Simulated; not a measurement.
**Two structures, one formula**

The two ends of one reaction step of C$_{2}$H$_{6}$BF, closed shell (PBE0-D4/def2-TZVP).

A:

```
10
angstrom
B -1.4071 0.2377 -0.7807
C 1.3057 0.5056 1.0553
C -1.2235 -1.0459 -1.2496
H 0.5459 -0.2048 1.3835
F -1.6085 1.4325 -0.3633
H 2.2491 0.2679 1.5456
H 1.4392 0.4358 -0.0249
H 1.0023 1.5173 1.3230
H -1.9429 -1.5085 -1.9144
H -0.3601 -1.6378 -0.9747
```

B:

```
10
angstrom
B -0.2414 0.3970 -0.3053
C 0.9989 0.8006 0.5555
C -0.8554 -1.0382 -0.3745
H -0.7276 -1.5977 0.5548
F -0.8213 1.3538 -1.0383
H 1.6971 -0.0251 0.7082
H 1.5333 1.6639 0.1541
H 0.6375 1.0848 1.5530
H -1.9087 -1.0388 -0.6615
H -0.3124 -1.6005 -1.1461
```

Basis: def2-TZVPP; cores frozen in the correlated methods. B3LYP uses VWN-RPA correlation.

Question: Which structure is lower at CCSD(T), and by how much? (Judge from chemistry; the value comes from the calculation.)

Answer: Computed: B, by 56.92 kcal/mol (electronic energy, against the other). By their contacts, A is a complex of CH₂BF ([CH2][B][F]) + CH₄ and B is C₂H₆BF ([CH3][B]([CH3])[F]).

All methods give the same order:

```tsv
method	E(B) − E(A) (kcal/mol)
SPW92	-61.48
PBE-D4	-55.54
BLYP-D4	-51.08
r2SCAN-D4	-57.12
B97M-V	-55.51
PBE0-D4	-58.94
B3LYP-D4	-54.43
r2SCAN0-D4	-59.45
BHLYP-D4	-57.95
CAM-B3LYP-D4	-57.09
wB97X-V	-59.02
wB97M-V	-56.68
B2PLYP	-55.51
PBE-QIDH	-60.73
RPA on PBE	-55.49
HF	-56.45
MP2	-57.82
CCSD	-57.39
CCSD(T)	-56.92
```

T1 diagnostic: at most 0.013.

Labels in which every atom is bracketed show which atoms are joined, not bond orders.

For scale, one of the runs: CCSD(T)/def2-TZVPP, 208 basis functions, launched by `dft run in.yaml --threads 4 --pin off --events-out ev --progress --plain --max-ram 9574MiB`. Time: 48 s of wall clock on 4 CPU threads of an Arm Neoverse V1; the host was shared. Peak host memory: 3 GiB.
